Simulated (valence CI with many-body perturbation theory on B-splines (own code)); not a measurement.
The numbers below are computed, except where a source is named.
# Ladder of approximations for Fl

Method: configuration interaction combined with many-body perturbation theory (CI+MBPT): four valence electrons over a frozen Dirac-Fock core [Rn] 5f14 6d10, radial functions for each j: 11 s, 11 p, 9 d, 7 f, 5 g, 2 h, 1 i, with the one-electron correlation potential Σ1 (screened to all orders), the two-electron term Σ2, the three-electron term Σ3, Breit, model QED; selected single and double excitations, second order for the rest, scaled by the run's own slope (own B-spline code, finite nucleus).

Mean errors against measured p-block spectra of neutral and singly charged atoms are about 60 cm⁻¹ for light ones, 150 cm⁻¹ for heavy ones and 200 to 350 for 6p and 7p shells, the worst levels three or four times that. The list stops below the first excitations out of the core.

Each rung adds one term. CI alone is the Dirac-Coulomb CI over the frozen core; QED comes last and gives the full result, which names the levels. Energies are above (7s^2 7p1/2^2) J=0 on the same rung, in cm⁻¹.

Levels are named by their leading jj configuration (3d3/2^4 stands for four electrons in 3d with j = 3/2), which in mixed levels can hold well under half, so a name can repeat and another be missing.

```csv
Level,CI alone
(7s^2 7p1/2 7p3/2) J=1,22618
(7s^2 7p1/2 7p3/2) J=2,25020
(7s^2 7p1/2 8s) J=0,36698
(7s^2 7p1/2 8s) J=1,37068
(7s^2 7p1/2 8p1/2) J=1,44346
(7s^2 7p1/2 8p1/2) J=0,45833
(7s^2 7p1/2 8p3/2) J=1,47746
(7s^2 7p1/2 8p3/2) J=2,47936
(7s^2 7p1/2 7d3/2) J=2,48012
(7s^2 7p1/2 7d3/2) J=1,48594
(7s^2 7p1/2 7d5/2) J=2,48531
(7s^2 7p1/2 7d5/2) J=3,48646
(7s^2 7p1/2 9s) J=0,50252
(7s^2 7p1/2 9s) J=1,50355
```

Problem. What do these energies become with core correlation, Breit and QED?

Solution. (7s^2 7p1/2 7p3/2) J=1 28284 (+5665); (7s^2 7p1/2 7p3/2) J=2 30496 (+5476); (7s^2 7p1/2 8s) J=0 43566 (+6868); (7s^2 7p1/2 8s) J=1 43901 (+6833); (7s^2 7p1/2 8p1/2) J=1 51388 (+7042); (7s^2 7p1/2 8p1/2) J=0 52712 (+6879); (7s^2 7p1/2 8p3/2) J=1 54846 (+7100); (7s^2 7p1/2 8p3/2) J=2 55016 (+7080); (7s^2 7p1/2 7d3/2) J=2 55553 (+7540); (7s^2 7p1/2 7d3/2) J=1 55972 (+7378); (7s^2 7p1/2 7d5/2) J=2 55980 (+7449); (7s^2 7p1/2 7d5/2) J=3 56056 (+7410); (7s^2 7p1/2 9s) J=0 57282 (+7029); (7s^2 7p1/2 9s) J=1 57363 (+7008).

Problem. How does the ionisation energy move along the ladder, and which term matters most?

Solution. CI alone 7.5980, + Σ1 8.5173, + Σ2 8.3852, + Σ3 8.5439, + Breit 8.5033, + QED 8.5059 eV. The largest step is Σ1, 0.9192 eV.

Cost: the calculation behind this took 3.3 min on one thread of Intel Xeon at 2.3 GHz. The host was shared, so the time is rough.
